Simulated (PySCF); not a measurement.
# Unknowns

PySCF 2.14 calculation with structure optimised with GFN2-xTB and PBE0/pcSseg-1 with gauge-including orbitals; one averaged value for each set of equivalent atoms, no solvent model, one computed conformer, relativity neglected.

Scale: 1H (31.72 ppm), 13C (186.93 ppm) against TMS (reference shieldings calculated alike). Where no couplings were computed, multiplicities follow the n + 1 count of equivalent neighbours, and m marks all less simple cases (inequivalent or close neighbours, rings, F or P nearby). Shifts are as computed. Against solution values, carbons near 30 ppm lie about +3 ppm off and those near 130 ppm about +5 ppm. Of 1211 compounds with measured shifts, 218 miss one by over three times the rms of a fit or turn the order of signals round; such compounds aren't used in these exercises. OH and NH positions are gas-phase values without hydrogen bonding to other molecules.

Q: C$_{6}$H$_{9}$N$_{3}$OSi. 1H NMR (400 MHz, computed): δ 7.64 (m, 1H), 7.18 (m, 1H), 5.60 (m, 1H), 4.59 (s, 3H), 2.91 (s, 3H). 13C{1H} NMR (computed): δ 201.0 (C), 162.0 (C), 145.3 (C), 135.1 (CH), 114.2 (CH2), 28.6 (CH3). What is it?

A: `C(C1=C([SiH3])N(C=C)N=N1)(C)=O`. Rings plus π bonds: 5 (1 ring in the answer). 6 carbon signals for 6 carbons: no two carbons are equivalent. Carbon types of the structure: 3 × C, 1 × CH, 1 × CH2, 1 × CH3, leaving 3 H on heteroatoms. δC 201.0: ketone carbonyl carbon; the double bond to the heteroatom, with no lone-pair donor beside it, deshields it most. δC 162.0, 145.3: substituted aromatic carbon next to a ring nitrogen. δC 135.1: alkene CH; an sp2 carbon of a C=C bond. δC 114.2: terminal =CH2 carbon; the olefinic region.

The shifts were computed for this structure.

Q: C$_{3}$H$_{15}$N$_{3}$Si$_{3}$. 1H NMR (500 MHz, computed): δ 4.78 (s, 6H), 3.30 (m, 1H), 2.46 (m, 1H), 1.36 (m, 1H), 1.32 (m, 1H), 1.13 (m, 1H), 0.77 (br s, 2H), 0.73 (br s, 2H). 13C{1H} NMR (computed): δ 64.7 (CH), 26.0 (CH2), 19.5 (CH2). Identify the compound.

A: `N[Si]1(N)CC[C@@H]1N([SiH3])[SiH3]`. Rings plus π bonds: 1 (1 ring in the answer). 3 carbon signals for 3 carbons: no two carbons are equivalent. Carbon types of the structure: 1 × CH, 2 × CH2, leaving 10 H on heteroatoms. δC 64.7: sp3 CH bonded to N and Si; pulled downfield by the heteroatom. δC 26.0: sp3 CH2 in a ring; saturated and bonded to C and H only. δH 3.30: hydrogen on an sp3 CH bonded to N and Si; its carbon carries N, hence the downfield position. δH 0.77, 0.73: hydrogen on a nitrogen bonded to Si; labile proton, position sensitive to the medium.

The data come from this structure; uniqueness wasn't tested.

Cost: of two timed runs behind this (PBE0/pcSseg-1 NMR shielding; inputs of 20 to 24 atoms), the shorter needed 52 s of wall time and the longer 3 min, on one thread of Intel Xeon at 2.5 GHz (where recorded). Some hosts were shared with other jobs, which can slow a run.
